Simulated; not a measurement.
Reactions of C2H8GeS (`[CH3][GeH2][CH2]S`).

Program: an electronic-structure code. Geometries: PBE0-D4/def2-TZVP. ΔE: electronic, gas phase. CBS: MP2 limit from def2 TZ/QZ plus the TZ coupled-cluster correction, frozen cores. This one scheme is used for every species, atoms too. No spin–orbit coupling; open shells (•) take unrestricted orbitals. Spin–orbit coupling would lower the free atoms: a little for C, S; clearly for Ge. Elements past krypton have def2 core potentials. For Ge, Te outer-core shells are correlated without core-valence functions, so the limit isn't a true one: a few kJ/mol of doubt a bond, and 10 to 20 or more in all where bonds break to atoms. Scalar relativity is left out up to krypton. Each species was taken in one conformer, which may not be the lowest.

```csv
reaction,CCSD(T)/CBS(def2) (kJ/mol)
`[CH3][GeH2][CH2]S` → `[CH2]` (triplet) + `S[CH2][GeH3]`,470
`[CH3][GeH2][CH2]S` → `[CH2][GeH2][CH3]`• + `[SH]`•,330
`[CH3][GeH2][CH2]S` + `N=CO` → `[CH3][GeH2]/[N]=C\O` + CH₃SH,-10
`[CH3][GeH2][CH2]S` → `[CH2]` (triplet) + `[CH3][GeH2][SH]`,363
`[CH3][GeH2][CH2]S` → 2 C• + Ge• + 8 H• + S•,?
`[CH3][GeH2][CH2]S` + H₂ → `[CH3][GeH3]` + CH₃SH,-29
`[CH3][GeH2][CH2]S` → `[GeH2]` + `CCS`,185
`[CH3][GeH2][CH2]S` + HCl → `S[CH2][GeH2][Cl]` + CH₄,?
`[CH3][GeH2][CH2]S` + `BO` → `B[O][GeH2][CH3]` + CH₃SH,-41
`[CH3][GeH2][CH2]S` + H₂Te → `[CH3][GeH2][TeH]` + CH₃SH,?
```

**Question.** Fill in the missing values. (Estimate.)

**Answer.** Computed: `[CH3][GeH2][CH2]S` → 2 C• + Ge• + 8 H• + S•: +4010.0 kJ/mol; `[CH3][GeH2][CH2]S` + HCl → `S[CH2][GeH2][Cl]` + CH₄: -93.7 kJ/mol; `[CH3][GeH2][CH2]S` + H₂Te → `[CH3][GeH2][TeH]` + CH₃SH: -82.7 kJ/mol.

Largest T1 diagnostic: 0.014, for `N=CO`.

Wall times of runs on species here (2 to 12 atoms): PBE0-D4/def2-TZVP relaxation (20 runs), 0.15 to 46 s each; PBE0-D4/def2-TZVP vibrational analysis (17 runs), 0.15 s to 2.3 min each. They ran on 2 to 4 threads of various AMD EPYC, Arm Neoverse and Intel Xeon processors (where recorded). Some hosts were shared, so the times are rough. The program was a development build.
